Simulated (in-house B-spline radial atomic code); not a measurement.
Orbital energies and mean radii along the 12-electron series, configuration [Ne] 3s2. The effective charge is n√(-2ε), a non-relativistic measure. Computed with a B-spline radial code for spherical atoms: Dirac-Hartree-Fock, average of the configuration, finite nuclei.

For ions that NIST doesn't list, the configuration is carried over from the isoelectronic series.

| ion | Z | energy of 2p1/2 (Eh) | mean radius of 2p1/2 (bohr) | energy of 2s1/2 (Eh) | mean radius of 2s1/2 (bohr) | energy of 3s1/2 (Eh) | mean radius of 3s1/2 (bohr) | energy of 1s1/2 (Eh) | mean radius of 1s1/2 (bohr) | effective charge of 2p1/2 |
| --- | --- | --- | --- | --- | --- | --- | --- | --- | --- | --- |
| Hs96+ | 108 | -1635.95 | 0.03352 | -1669.33 | 0.04268 | -670.89 | 0.10689 | -6816.04 | 0.010507 | 114.4 |
| Mt97+ | 109 | -1680.19 | 0.03286 | -1713.74 | 0.041954 | -687.95 | 0.10527 | -6982.26 | 0.010331 | 115.94 |
| Ds98+ | 110 | -1725.63 | 0.032206 | -1759.31 | 0.041235 | -705.39 | 0.10366 | -7152.31 | 0.010157 | 117.49 |
| Rg99+ | 111 | -1772.35 | 0.031558 | -1806.13 | 0.040523 | -723.25 | 0.10208 | -7326.51 | 0.0099836 | 119.07 |
| Cn100+ | 112 | -1820.38 | 0.030914 | -1854.15 | 0.03982 | -741.5 | 0.10051 | -7504.49 | 0.0098123 | 120.68 |
| Fl102+ | 114 | -1920.69 | 0.029641 | -1954.1 | 0.038436 | -779.29 | 0.097432 | -7873.02 | 0.0094741 | 123.96 |
| Mc103+ | 115 | -1973.11 | 0.02901 | -2006.19 | 0.037753 | -798.87 | 0.095917 | -8064.07 | 0.0093068 | 125.64 |
| Lv104+ | 116 | -2027.15 | 0.028384 | -2059.66 | 0.037078 | -818.91 | 0.094421 | -8259.44 | 0.0091413 | 127.35 |
| Ts105+ | 117 | -2082.9 | 0.02776 | -2114.7 | 0.036408 | -839.44 | 0.092939 | -8459.78 | 0.0089768 | 129.09 |
| Og106+ | 118 | -2140.47 | 0.02714 | -2171.33 | 0.035745 | -860.48 | 0.091471 | -8665.1 | 0.0088134 | 130.86 |

(1) How does the screening of 2p1/2 change?

Results:

(1) Z less the effective charge goes from -6.40 at Z = 108 to -12.86 at Z = 118.

Timing: 10 timed runs behind this took 0.23 to 0.57 s of wall time each (median 0.39 s), on one thread (processor not recorded).
